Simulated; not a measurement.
A set of 12 reactions (isomerisation), with CCSD(T)/CBS values in kJ/mol:

| reaction | ΔE |
| --- | --- |
| `[SiH3]N=C1CC1` → `NC1=C[SiH2]C1` | -91.3 |
| `C[Si](N)(N)[SiH3]` → `NC([SiH3])N[SiH3]` | 229.0 |
| `C[CH]([GeH3])C#N` → `N=C1C[CH]1[GeH3]` | 158.3 |
| `C=C(F)N[SiH3]` → `C[C@@H]1N[Si@@H]1F` | -128.1 |
| `BO[SiH]([SiH3])Cl` → `B[Si](O)([SiH3])Cl` | 165.9 |
| `O=C1CC1` → `CC1=CO1` | 192.4 |
| `O=C/C(F)=C/F` → `FC1(F)C=CO1` | 28.3 |
| `C=C[SiH2]CN` → `C[Si]N(C)C` | -35.5 |
| `OC1N[SiH2]1` → `CO[Si]N` | -233.1 |
| `OC(F)([SiH3])S` → `O[SiH](F)CS` | -401.8 |
| `CC1[SiH2]B1Cl` → `ClBC1C[SiH2]1` | -84.2 |
| `CO[SiH](C)N` → `C[Si](C)(N)O` | -105.8 |

Gas-phase electronic energies from the program, PBE0-D4/def2-TZVP geometries. CCSD(T)/CBS is the MP2 limit (def2-TZVPP, def2-QZVPP) plus CCSD(T) − MP2 in def2-TZVPP, frozen cores. DFT in def2-TZVPP. B3LYP here is the variant with VWN-RPA as its local correlation; programs differ in this. For Ge outer-core shells are correlated without core-valence functions, which leaves a few kJ/mol of doubt a bond. Scalar relativity is left out up to krypton. Each species was taken in one conformer, which may not be the lowest. Close contacts that the SMILES don't draw, and that count in the energies: Cl···B 2.33 Å in `B[Si](O)([SiH3])Cl`.

(1) Give the mean, mean absolute and largest difference (level minus CCSD(T)/CBS, kJ/mol) for: PBE0-D4, B3LYP-D4, ωB97X-V, ωB97M-V, PBE, r2SCAN, PBE0, B3LYP, HF/def2-TZVPP, MP2/def2-TZVPP, CCSD/def2-TZVPP, CCSD(T)/def2-TZVPP, MP2/def2-QZVPP, CCSD/CBS(def2). (Best estimate.)

The largest T1 diagnostic in the set is 0.029, for `CC1=CO1` (customary mark 0.02).

CCSD(T)/CBS is a level of theory with its own doubt, and the functionals carry their triple-zeta basis error, so these figures describe this set and don't rank the functionals.

Answers

(1) The calculation gave: 
```tsv
level	mean	mean absolute	largest
PBE0-D4	1.5	11.0	-29.8
B3LYP-D4	5.7	10.1	26.9
ωB97X-V	4.2	9.1	21.1
ωB97M-V	0.3	6.1	12.6
PBE	3.1	15.5	40.6
r2SCAN	2.5	8.5	-22.6
PBE0	2.2	10.7	-29.9
B3LYP	7.3	10.8	27.7
HF/def2-TZVPP	13.6	20.8	46.0
MP2/def2-TZVPP	0.5	6.5	24.6
CCSD/def2-TZVPP	3.4	5.6	16.6
CCSD(T)/def2-TZVPP	2.0	3.8	8.1
MP2/def2-QZVPP	-0.9	7.3	22.8
CCSD/CBS(def2)	1.4	3.4	14.0
```

Wall-clock times of runs on species here (8 to 15 atoms): PBE0-D4/def2-TZVPP single point (24 runs), 1.1 to 8 s each on 2 to 4 threads, plus one NVIDIA H100 GPU for 4 of the runs; B97M-V/def2-TZVPP single point (9 runs), 3.4 to 13 s each on 2 to 4 threads; MP2/def2-QZVPP single point (24 runs), 3.5 to 72 s each on 2 to 4 threads, plus one NVIDIA H100 GPU for 4 of the runs; PBE0-D4/def2-TZVP vibrational analysis (9 runs), 39 s to 6.5 min each on 2 to 4 threads. They ran on various AMD EPYC and Arm Neoverse processors (where recorded). Some hosts and some GPUs were shared, so the times are rough. The program was a development build.
